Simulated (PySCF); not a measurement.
Species: C5H6N2.
SMILES with atom numbers: `[NH2:1][c:2]1[cH:3][cH:4][cH:5][n:6][cH:7]1` (hydrogens: H8, H9 on N1; H10 on C3; H11 on C4; H12 on C5; H13 on C7)

All values: wB97X-D/pcSseg-2 (PySCF, non-relativistic), on one gas-phase PBE0-D3(BJ)/def2-TZVP geometry that isn't relaxed in the solvent. The solvent is an IEF-PCM continuum (cavity from Bondi-type radii × 1.2). The model holds no explicit solvent molecules, cavitation or dispersion.

Gas phase at wB97X-D/pcSseg-2: HOMO -8.04 eV, LUMO 1.11 eV, dipole 3.29 D.

**Question.** What does the continuum do to the energy, the frontier levels and the dipole at wB97X-D/pcSseg-2 in chloroform?

**Answer.** 
| solvent | ε | E(solvent) − E(gas) (kJ/mol) | polarisation term (kJ/mol) | distortion of the solute (kJ/mol) | HOMO (eV) | LUMO (eV) | dipole (D) |
| --- | --- | --- | --- | --- | --- | --- | --- |
| chloroform | 4.711 | -25.22 | -28.94 | 3.72 | -7.99 | 1.07 | 4.18 |

Polarisation term: ½ Σ q·V over the induced surface charges. Distortion: the rise of the solute's own energy as its density leaves the gas-phase optimum.

**Question.** Which radius a makes the point-dipole formula ΔE = −[(ε − 1)/(2ε + 1)]·μ²/a³ give the value in chloroform, with the gas-phase dipole?

**Answer.** μ = 1.295 au and |ΔE| = 0.00961 Eh give a = 2.10 Å; the farthest nucleus lies 3.04 Å from the centroid of the nuclei, so such a sphere wouldn't even hold the nuclei. The formula assumes a rigid point dipole at the centre of a sphere.

Conformer computed: `[NH2:1][c:2]1[cH:3][cH:4][cH:5][n:6][cH:7]1`: H–N1–C2–C3 -160°, H–N1–C2–C3 -25°.

The pairwise dispersion term of wB97X-D wasn't added to the energies; at a given geometry it leaves orbitals and properties as they are.

Cost: of two timed runs behind this (wB97X-D/pcSseg-2 NMR shielding; inputs of 13 atoms), the shorter took 67 s of wall time and the longer 71 s, on one thread of Intel Xeon Platinum 8375C. The hosts were shared, so the times are rough.
